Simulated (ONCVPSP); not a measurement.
**Rn (Z = 86): one change to an ONCV potential, before and after**

* Element: Rn
* Generator: ONCVPSP 4.0.1
* Type: optimised norm-conserving Vanderbilt (ONCV)
* Functional: PBEsol
* Relativity: scalar-relativistic
* Frozen core: [Xe] 4f14
* Valence charge: 18
* Reference configuration: 5d10 6s2 6p6
* Partial waves: 6s: rc 1.60 bohr, ncon 5, nbas 8, qcut 3.9 1/bohr, local; 6p: rc 2.15 bohr, ncon 4, nbas 7, qcut 4.1 1/bohr, 2 projectors, debl 1.8 Ha; 5d: rc 1.60 bohr, ncon 4, nbas 8, qcut 10.3 1/bohr, 1 projector
* Local potential: the s channel
* Core correction: none

Change: p: qcut 3.5.

Cutoffs: the cutoffs (Ha) at which the residual kinetic energy of the hardest occupied pseudo-wave falls to 1 and 0.1 mHa per electron; they do not see the model core or the augmentation charge, which bear on the density cutoff. Errors are all-electron minus pseudo energies relative to the spin-unpolarised reference configuration.

Problem. What does the change do?

Solution. The potential gets neither clearly harder nor softer (60 Ha and 69 Ha → 60 Ha and 69 Ha); the s channel sets the loose cutoff, while the largest relative change is in p, which becomes harder; the errors of the 4 common tests hardly move; neither file shows a bound ghost.

```tsv
quantity	base	changed
cutoff, loose	60 Ha	60 Ha
cutoff, tight	69 Ha	69 Ha
loose cutoff by channel	s 60 Ha, p 8.0 Ha, d 34 Ha	s 60 Ha, p 13 Ha, d 34 Ha
bound ghosts	none	none
GHOST(+) flags under 300 eV	none	none
error for 5d10 6s2 6p5, meV [ΔE 11.78 eV]	-6.0	-6.1
error for 5d10 6s2 6p4, meV [ΔE 32.21 eV]	-16	-16
error for 5d10 6s2 6p3, meV [ΔE 61.98 eV]	-26	-29
error for 5d10 6s2 6p5.5, meV [ΔE 4.86 eV]	-2.5	-2.5
s: phases at 1.62 bohr within 0.05 rad from the reference energy up to (Ha; the scan ends near 5)	2.0	2.0
p: phases at 2.19 bohr within 0.05 rad from the reference energy up to (Ha; the scan ends near 5)	3.5	3.5
d: phases at 1.62 bohr within 0.05 rad from the reference energy up to (Ha; the scan ends near 5)	0.3	0.3
```

Time and hardware: of two timed runs behind this, the shorter took 3.6 s of wall time and the longer 3.7 s, on one thread (processor not recorded).
